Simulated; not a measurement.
I VII, 47 electrons, occupied as [Kr] 4d10 5s1 (the NIST ground configuration).

Calculated with a radial shooting solver on a logarithmic mesh with Libxc functionals: scalar-relativistic Kohn-Sham, B86b exchange with PBE correlation, spin-unpolarised, spherical densities, point nucleus.

Energy parts (eV):
| part | energy |
|---|---|
| total | -193442.651 |
| kinetic | 203066.517 |
| electron-nucleus | -464489.817 |
| Hartree | 72866.510 |
| exchange-correlation | -4885.861 |

Orbitals (lengths in bohr, moments of r in powers of bohr; r(90%) holds 90 % of the orbital's charge):
| orbital | occ. | eigenvalue (eV) | r(90%) |
|---|---|---|---|
| 1s | 2 | -33065.88 | 0.0490 |
| 2s | 2 | -5172.889 | 0.181 |
| 2p | 6 | -4650.546 | 0.167 |
| 3s | 2 | -1104.324 | 0.461 |
| 3p | 6 | -935.0491 | 0.468 |
| 3d | 10 | -681.6226 | 0.453 |
| 4s | 2 | -255.0762 | 1.06 |
| 4p | 6 | -201.8644 | 1.15 |
| 4d | 10 | -123.9043 | 1.36 |
| 5s | 1 | -81.7671 | 2.40 |

The highest occupied level is 5s at -81.767 eV. For comparison, the ionisation energy in NIST's Atomic Spectra Database is 87.6 eV (semi-empirical). In exact Kohn-Sham theory the highest level is minus the ionisation energy, but local and semilocal functionals leave it too shallow, through self-interaction and a potential that decays too fast; potentials with the right tail come closer.

Beside tabulated values, note that spin-unpolarised runs miss the spin-polarisation part of the exchange energy of open shells.

Run time: the run behind this took 0.12 s of wall time on one thread (processor not recorded).
